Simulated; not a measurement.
Values are calculated unless marked as measured or tabulated.
Es+, 98 electrons, occupied as [Rn] 5f11 7s1.

Code: a radial shooting solver on a logarithmic mesh with Libxc functionals. Model: Dirac Kohn-Sham, PBE, spin-unpolarised, spherical densities, point nucleus; open shells are shared between the two j in proportion to 2j + 1; speed of light set to 411.108 atomic units (3 times the physical value, a model run).

Energy parts (eV):
total: -839191.18
kinetic: 855264.67
electron-nucleus: -2005745.17
Hartree: 324787.05
exchange-correlation: -13497.73

Orbitals (lengths in bohr, moments of r in powers of bohr; r(max) is where P^2 peaks; r(90%) holds 90 % of the orbital's charge):
orbital     occ.  eigenvalue (eV)  r(90%)      <r>    r(max)
1s1/2          2        -118792.7  0.0267  0.01497  0.009843
2s1/2          2        -21082.17  0.0958  0.06238   0.05361
2p1/2          2        -20442.78  0.0847  0.05235   0.04114
2p3/2          4        -20012.82  0.0862  0.05343   0.04207
3s1/2          2        -5442.814   0.226   0.1551    0.1449
3p1/2          2        -5127.242   0.218   0.1467    0.1353
3p3/2          4        -5028.276   0.221   0.1486    0.1371
3d3/2          4        -4448.082   0.197   0.1282    0.1064
3d5/2          6        -4421.038   0.198   0.1289    0.1069
4s1/2          2        -1427.068   0.465   0.3274    0.3136
4p1/2          2        -1277.819   0.468   0.3255    0.3096
4p3/2          4        -1251.327   0.473   0.3290    0.3130
4d3/2          4        -976.3258   0.474   0.3226    0.2994
4d5/2          6        -969.6491   0.476   0.3238    0.3005
4f5/2          6        -587.8395   0.468   0.3057    0.2512
4f7/2          8        -585.8035   0.468   0.3062    0.2517
5s1/2          2        -314.9842   0.933   0.6631    0.6329
5p1/2          2        -254.3995   0.974   0.6866    0.6482
5p3/2          4        -247.6878   0.985   0.6943    0.6550
5d3/2          4        -142.1372    1.10   0.7591    0.6929
5d5/2          6        -140.7090    1.10   0.7620    0.6954
5f5/2    4.71429         -18.1974    1.68    1.059    0.8151
5f7/2    6.28571         -17.9644    1.69    1.063    0.8169
6s1/2          2         -45.8192    2.16    1.515     1.365
6p1/2          2         -29.4379    2.49    1.716     1.498
6p3/2          4         -28.4991    2.53    1.742     1.519
7s1/2          1          -7.9285    5.98    4.146     3.651

The highest occupied level is 7s1/2 at -7.929 eV. The density falls to 0.001 e/bohr^3 at r = 4.60 bohr.

Cost: the run behind this took 0.24 s of wall time on one thread (processor not recorded).
